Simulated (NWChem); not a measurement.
|  | SMILES | formula | geometry optimised at |
|---|---|---|---|
| A | [Sb]#[Sb] | Sb2 | PBE0/def2-SVP |
| B | [Se](O)O | H2SeO2 | PBE0/def2-SVP |
| C | [SeH][CdH] | CdH2Se | PBE0/def2-SVP |
| D | C[S][Be][SiH3] | CH6BeSSi | PBE0/def2-SVP |

Question: Rank by static isotropic polarisability, lowest first, as NWChem gives it at PBE/def2-SVPD; def2 core potentials past Kr. Flexible species stand in one conformer each, which need not be the lowest.

Answer: B (40.7 bohr³), C (67.2 bohr³), D (88.4 bohr³), A (91.4 bohr³)
